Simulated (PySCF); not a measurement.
## ²⁹Si chemical shifts

Theory: NMR shieldings at PBE0/pcSseg-1/GIAO, geometry: GFN2-xTB, in PySCF (averaged over atoms made equivalent by symmetry, fast rotation or ring inversion, one computed conformer, gas phase, non-relativistic).

Shieldings were converted by a linear fit to measured shifts: ²⁹Si (scatter 8.9 ppm rms, 25.8 ppm with the 6 outliers that the fit left out vs TMS, solution or neat liquid). A few per cent of atoms miss by over 2 rms, more outside the fitted compound classes.

Task: Give the ²⁹Si shifts of `[SiH3]N1CCC=N1`, `O=CN[Si@@H]1N[SiH2]C[SiH2]1`, `N#Cc1nn([SiH3])cp1`, `N#C[Si]1(C(=O)O)[SiH2]C[SiH2]1`, `C=CC(Cl)(Cl)[SiH2][SiH2]C#N`, `C=C/C=N\N[SiH3]`.

Result: 
```
                                                       compound                                                     environment  δ (ppm)
                                                 [SiH3]N1CCC=N1                                        silicon bonded to N, 3 H    -52.1
     [O:1]=[CH:2][NH:3][Si@@H:4]1[NH:5][SiH2:6][CH2:7][SiH2:8]1          Si6: silicon bonded to C, N, 2 H, in a 5-membered ring    -27.4
     [O:1]=[CH:2][NH:3][Si@@H:4]1[NH:5][SiH2:6][CH2:7][SiH2:8]1         Si4: silicon bonded to 2 N, Si, H, in a 5-membered ring    -30.4
     [O:1]=[CH:2][NH:3][Si@@H:4]1[NH:5][SiH2:6][CH2:7][SiH2:8]1         Si8: silicon bonded to C, Si, 2 H, in a 5-membered ring    -69.1
                                             N#Cc1nn([SiH3])cp1                                        silicon bonded to N, 3 H    -41.2
[N:1]#[C:2][Si:3]1([C:4](=[O:5])[OH:6])[SiH2:7][CH2:8][SiH2:9]1  Si7/9: silicon bonded to C, Si, 2 H, in a 4-membered ring (×2)    -43.8
[N:1]#[C:2][Si:3]1([C:4](=[O:5])[OH:6])[SiH2:7][CH2:8][SiH2:9]1          Si3: silicon bonded to 2 C, 2 Si, in a 4-membered ring    -45.0
 [CH2:1]=[CH:2][C:3]([Cl:4])([Cl:5])[SiH2:6][SiH2:7][C:8]#[N:9]                               Si6: silicon bonded to C, Si, 2 H    -35.3
 [CH2:1]=[CH:2][C:3]([Cl:4])([Cl:5])[SiH2:6][SiH2:7][C:8]#[N:9]                               Si7: silicon bonded to C, Si, 2 H    -94.6
                                                C=C/C=N\N[SiH3]                                        silicon bonded to N, 3 H    -53.5
```

Cost: 6 timed runs behind this (PBE0/pcSseg-1 NMR shielding; inputs of 12 to 18 atoms) needed 14 to 89 s of wall time each (median 31 s), on one thread of various AMD EPYC and Arm Neoverse processors (where recorded). Some hosts were shared with other jobs.
